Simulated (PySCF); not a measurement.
# Magnetic susceptibility: `Br[C@H]1[C@@H]2CC=C(CF)[C@H]1C2`, C8H10BrF

Cartesian coordinates in Å; atom numbers follow the order of the lines, from 1:
```xyz
20

F     2.384    1.628    1.817
C     1.546    0.549    1.915
C     0.698    0.388    0.692
C     0.722    1.191   -0.365
C    -0.180    0.918   -1.534
C    -1.021   -0.326   -1.255
C    -1.621   -0.240    0.159
C    -0.263   -0.771    0.656
C    -0.096   -1.426   -0.723
Br   -0.889   -3.202   -0.829
H     0.922    0.709    2.805
H     2.179   -0.334    2.074
H     1.373    2.049   -0.417
H    -0.830    1.780   -1.708
H     0.420    0.778   -2.438
H    -1.684   -0.570   -2.085
H    -2.429   -0.952    0.311
H    -1.917    0.746    0.510
H    -0.228   -1.397    1.546
H     0.909   -1.507   -1.135
```

Theory: PySCF, GIAO PBE/pcSseg-1 magnetisability, rotational g tensor and spin-rotation constants, non-relativistic, gas phase. Geometry: GFN2-xTB.

The calculation is non-relativistic, which matters for the atoms heavier than Zn.

What are the magnetisability and the molar susceptibility?

Isotropic -1692 × 10⁻³⁰ J/T², or -101.9 × 10⁻⁶ cm³/mol; principal values -1778, -1670, -1627 × 10⁻³⁰ J/T², anisotropy 135 × 10⁻³⁰ J/T² (root of half the summed squared differences of the principal values). The susceptibility is in cgs units.

Split it along the inertial axes a, b, c into diamagnetic and paramagnetic parts about the centre of mass, with the quadrupole moment.


| axis | χ (10⁻⁶ cm³/mol) | diamagnetic (10⁻⁶ cm³/mol) | paramagnetic (10⁻⁶ cm³/mol) | summed x² of all electrons (Å²) | quadrupole Θ (D Å) |
| --- | --- | --- | --- | --- | --- |
| a | -103.0 | -753.3 | 650.2 | 491.8 | -13.73 |
| b | -100.4 | -2312.3 | 2211.9 | 124.3 | +9.19 |
| c | -102.2 | -2614.0 | 2511.8 | 53.2 | +4.54 |

Anisotropies 2χaa − χbb − χcc = -3.5 and 2χbb − χaa − χcc = +4.3 × 10⁻⁶ cm³/mol. Θ is traceless in Buckingham's convention.

And the rotational g tensor?


```tsv
axis	rotational constant (GHz)	g	nuclear part	electronic part
a	2.0138	-0.0190	0.5962	-0.6152
b	0.4845	-0.0082	0.4952	-0.5034
c	0.4307	-0.0064	0.5018	-0.5082
```
Asymmetric top; isotopes 79Br, 12C, 19F, 1H; no vibrational averaging.

Cost: the PySCF run behind this (20 atoms in its input) needed 5.9 min of wall time on one thread of Intel Xeon at 2.5 GHz, with a peak memory of 0.96 GiB. The host was shared with other jobs.
